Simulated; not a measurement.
Relaxation of a periodic cell of 30 atoms, H20CO9 (contents 8 H2O + 1 CH3OH, density as packed 0.95 g/cm³ with natural masses), to a largest force component of 0.3 eV/Å in at most 15 steps.

Level of theory: DFT PBE, scalar-relativistic, plane waves, PAW. Settings: accuracy low, cutoff 420 eV, k mesh 1x1x1, fermi-dirac smearing 0.02 eV, no spin polarisation.

```xyz
30
Lattice="6.7460 0.0000 0.0000 0.0000 6.7460 0.0000 0.0000 0.0000 6.7460" Properties=species:S:1:pos:R:3
O 4.633 2.780 4.706
H 4.251 3.531 4.228
H 3.871 2.364 5.135
O 3.495 3.680 0.455
H 3.478 3.609 -0.511
H 3.251 2.793 0.759
O 1.600 3.051 5.359
H 2.010 3.925 5.279
H 2.194 2.468 4.864
O 2.972 5.936 3.480
H 2.816 5.030 3.176
H 2.200 6.427 3.162
O 3.542 -0.227 0.908
H 4.002 0.068 1.708
H 4.053 0.167 0.186
O 6.121 6.680 1.053
H 5.777 7.270 0.367
H 5.916 5.793 0.724
O 0.170 2.608 2.031
H 0.909 2.974 1.523
H -0.611 2.834 1.504
O 6.474 0.962 4.855
H 6.571 1.578 4.113
H 6.516 0.088 4.440
C 1.307 0.632 0.381
O 1.019 -0.690 -0.061
H 0.360 1.171 0.367
H 1.853 -1.185 -0.055
H 1.704 0.652 1.403
H 2.011 1.149 -0.283
```

Q: Where does it end, and by what steps?

A: The run ended unconverged. Limits of this set-up: coarse k mesh, low accuracy level. After 14 steps the energy has fallen by 6.573 eV; H17 moved furthest, 1.83 Å.

```csv
step,energy less start (eV),largest force component (eV/Å),accepted
0,0.0000,4.162,yes
1,-1.3659,1.070,yes
2,-2.3703,1.827,yes
3,-3.0803,1.725,yes
4,-3.7557,1.902,yes
5,-4.2247,1.944,yes
6,-4.5803,1.017,yes
7,-4.9162,0.775,yes
8,-5.1984,1.004,yes
9,-5.4658,0.955,yes
10,-5.7157,0.819,yes
11,-6.0072,0.478,yes
12,-6.2481,0.520,yes
13,-6.4371,0.776,yes
14,-6.5734,0.849,yes
```

```xyz
30
Lattice="6.7460 0.0000 0.0000 0.0000 6.7460 0.0000 0.0000 0.0000 6.7460" Properties=species:S:1:pos:R:3
O 4.113 3.259 5.111
H 4.115 4.069 4.565
H 3.166 2.965 5.014
O 3.762 3.370 1.087
H 3.932 3.601 0.135
H 3.311 2.511 1.031
O 1.455 2.962 4.893
H 1.443 3.634 4.178
H 0.700 2.343 4.734
O 2.771 4.862 3.215
H 3.087 4.435 2.382
H 2.463 5.741 2.940
O 4.405 -0.487 0.288
H 5.039 -0.353 1.047
H 4.853 -0.006 -0.447
O 6.277 6.793 2.267
H 6.423 7.746 2.015
H 7.043 6.306 1.873
O -0.368 2.723 1.749
H 0.142 3.094 1.009
H -1.297 3.004 1.554
O 5.923 1.222 4.824
H 5.220 1.914 4.734
H 5.987 0.732 3.970
C 1.591 0.600 0.079
O 1.615 -0.765 0.594
H 0.561 0.834 -0.209
H 2.570 -0.997 0.556
H 1.933 1.307 0.876
H 2.235 0.700 -0.808
```

Run time: 32 s on 1 thread of Arm Neoverse V1 (shared host), peak memory 0.36 GiB.
